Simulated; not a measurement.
Reactions of `[BH2][GaH][O]C`.

Isolated molecules relaxed with PBE0-D4/def2-TZVP; ΔE leaves out vibrations. CBS: MP2 limit from def2 TZ/QZ plus the TZ coupled-cluster correction, frozen cores. This one scheme is used for every species. Functionals use def2-TZVPP. Triplets are unrestricted, without spin–orbit coupling. def2 core potentials past Kr. For Br, Ga, Se, Sn outer-core shells are correlated without core-valence functions, which leaves a few kJ/mol of doubt a bond. Scalar relativity is left out up to krypton. One conformer a species, not always the lowest.

| reaction | HF/CBS(def2) (eV) | r2SCAN-D4 (eV) | PBE-D4 (eV) | CCSD/CBS(def2) (eV) | CCSD(T)/CBS(def2) (eV) |
| --- | --- | --- | --- | --- | --- |
| `[BH2][GaH][O]C` + `CCO` → `[BH2][GaH][O]CC` + CH₃OH | 0.00 | -0.01 | -0.01 | -0.02 | -0.03 |
| `[BH2][GaH][O]C` + `C[Se][Ga]([F])[F]` → `[BH2][GaH][Se]C` + `C[O][Ga]([F])[F]` | 0.08 | 0.11 | 0.12 | 0.09 | 0.09 |
| `[BH2][GaH][O]C` + `[OH][Ga]([OH])[OH]` → `C[O][Ga]([OH])[OH]` + `[BH2][GaH][OH]` | 0.07 | 0.06 | 0.06 | 0.07 | 0.06 |
| `[BH2][GaH][O]C` + `FCC[SiH3]` → `[BH2][GaH][CH2]CF` + `CO[SiH3]` | -0.22 | -0.24 | -0.17 | -0.25 | -0.25 |
| `[BH2][GaH][O]C` + HBr → `C[O][GaH][Br]` + BH₃ | -1.78 | -1.54 | -1.41 | -1.53 | -1.52 |
| `[BH2][GaH][O]C` + H–F → `[BH2][GaH][F]` + CH₃OH | -0.53 | -0.38 | -0.35 | -0.32 | -0.28 |
| `[BH2][GaH][O]C` + `[OH][Al]1[CH2][NH]1` → `[BH2][Al]1[CH2][NH]1` + `C[O][GaH][OH]` | 0.69 | 0.62 | 0.54 | 0.71 | 0.69 |
| `[BH2][GaH][O]C` → `[CH2]` (triplet) + `[BH2][GaH][OH]` | 2.53 | 3.71 | 4.02 | 3.81 | 3.92 |
| `[BH2][GaH][O]C` + `[SiH3]S` → `BS[SiH3]` + `C[O][GaH2]` | -1.05 | -1.18 | -1.17 | -1.05 | -1.09 |
| `[BH2][GaH][O]C` + `[CH3][AlH][SnH2][OH]` → `[BH2][SnH2][AlH][CH3]` + `C[O][GaH][OH]` | -0.55 | -0.63 | -0.58 | -0.58 | -0.59 |

Largest T1 diagnostic: 0.016, for `[BH2][Al]1[CH2][NH]1`.

Wall times of runs on species here (2 to 13 atoms): PBE-D4/def2-TZVPP single point (27 runs), 0.2 to 7.5 s each on 2 to 4 threads, plus one NVIDIA H100 GPU for one of the runs; PBE0-D4/def2-TZVP vibrational analysis (23 runs), 1.2 s to 5.2 min each on 2 to 4 threads, plus one NVIDIA H100 GPU for one of the runs. They ran on various AMD EPYC, Arm Neoverse and Intel Xeon processors (where recorded). Some hosts and some GPUs were shared, so the times are rough. The program was a development build.
